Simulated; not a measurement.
Reactions of `B[CH](Cl)[GaH][OH]`.

Gas-phase electronic energies from the program, PBE0-D4/def2-TZVP geometries. CBS: MP2 limit from def2 TZ/QZ plus the TZ coupled-cluster correction, frozen cores. This one scheme is used for every species. DFT in def2-TZVPP. B3LYP here is the variant with VWN-RPA as its local correlation; programs differ in this. For Ga outer-core shells are correlated without core-valence functions, which leaves a few kJ/mol of doubt a bond. Scalar relativity is left out up to krypton. One conformer a species, not always the lowest. Close contacts that the SMILES don't draw, and that count in the energies: Cl···B 2.10 Å in `B[CH](Cl)[GaH][OH]`; Cl···B 2.13 Å in `BC(Cl)CC`; Cl···B 2.13 Å in `BC(C)Cl`.

| reaction | B2PLYP (kJ/mol) | B3LYP-D4 (kJ/mol) | CCSD/CBS(def2) (kJ/mol) |
| --- | --- | --- | --- |
| `B[CH](Cl)[GaH][OH]` + NH₃ → `[NH2][GaH][OH]` + `BCCl` | -48 | -45 | -48 |
| `B[CH](Cl)[GaH][OH]` + `[F][ZnH]` → `B[CH](Cl)[Zn][F]` + `[OH][GaH2]` | -20 | -19 | -17 |
| `B[CH](Cl)[GaH][OH]` + `CCC=S` → `[OH][GaH][CH]=S` + `BC(Cl)CC` | 6 | 6 | 6 |
| `B[CH](Cl)[GaH][OH]` + `CC=N` → `N=[CH][GaH][OH]` + `BC(C)Cl` | 21 | 19 | 24 |

Problem. Give the CCSD(T)/CBS values in the same order. (An estimate is asked.)

Solution. The calculation gave: -40, -16, 6, 24 kJ/mol.

Largest T1 diagnostic: 0.018, for `[F][ZnH]`.

Wall-clock times of runs on species here (3 to 13 atoms): PBE0-D4/def2-TZVPP single point (13 runs), 0.46 to 6 s each; PBE0-D4/def2-TZVP vibrational analysis (11 runs), 7.5 s to 4.3 min each. They ran on 2 to 4 threads of various AMD EPYC, Arm Neoverse and Intel Xeon processors (where recorded). Some hosts were shared, so the times are rough. The program was a development build.
